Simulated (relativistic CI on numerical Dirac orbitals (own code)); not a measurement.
**What each ingredient does to the levels of Ts110+**

Base calculation: Dirac-Coulomb-Breit CI, orbitals from a KLI potential per configuration, a model potential for QED, unscaled Slater integrals.

CI space (outside the closed core 1s2): 2s²2p³, 2s2p⁴, 2p⁵, 2s²2p²3s, 2s²2p²3p, 2s²2p²3d, 2p⁴3s, 2s2p³3s, 2p⁴3p, 2s²2p²4s, 2s²2p3s², 2s²2p²4p, 2p⁴3d, 2s2p³3p, 2s²2p²4d, 2s²2p²4f. Levels of other configurations are missing.

Variants: (1) QED terms removed. Shifts of the energy above 2s²2p³ ²P°3/2, in eV, for the lowest level and the first level of each name with at least 55 % of one term (blank where a level changes its place among those of its configuration and J or its character, or is not in the variant):

| Level | Base | Δ(1) |
| --- | --- | --- |
| 2s²2p³ ²P°3/2 | 0.0 | 0.0 |
| 2s²2p³ ⁴S°3/2 | 14393.3 | +17.8 |
| 2s²2p³ ²D°5/2 | 14400.5 | +17.8 |
| 2s²2p³ ²P°1/2 | 14527.0 | +17.9 |
| 2s2p⁴ ⁴P5/2 | 14955.8 | +91.8 |
| 2s2p⁴ ²S1/2 | 15176.8 | +92.0 |
| 2s2p⁴ ⁴P3/2 | 29463.8 | +110.0 |
| 2s2p⁴ ²D5/2 | 29492.1 | +110.0 |
| 2s2p⁴ ²D3/2 | 29661.1 | +110.1 |
| 2s2p⁴ ²P1/2 | 29666.7 | +110.1 |
| 2p⁵ ²P°3/2 | 30304.6 | +183.1 |
| 2s²2p²3s ⁴P3/2 | 34677.8 | +14.2 |
| 2s²2p²3s ²D5/2 | 34682.9 | +14.0 |
| 2s²2p²3s ²P1/2 | 34697.0 | +14.0 |
| 2s²2p²3s ²D3/2 | 34702.3 | +14.1 |
| 2s²2p²3p ²F°7/2 | 39083.4 | +38.4 |
| 2s²2p²3p ²D°5/2 | 39144.7 | +38.4 |
| 2s²2p²3d ²G7/2 | 39264.2 | +46.9 |
| 2s²2p²3d ⁴D1/2 | 39280.2 | +46.9 |

At this charge energies of transitions that change n are usually good to better than 1 %, and those within a shell (Δn = 0) to a few per cent.

Ionisation energy from the two ground configurations alone: base 44598.5 eV; QED terms removed 44629.1 eV.

LS names give the leading component of a level, which can be under half, so a name can repeat, a term be missing and a line seem to break the LS rules.

Of two timed runs behind this, the shorter took 0.24 s of wall time and the longer 0.49 s, on one thread (processor not recorded).
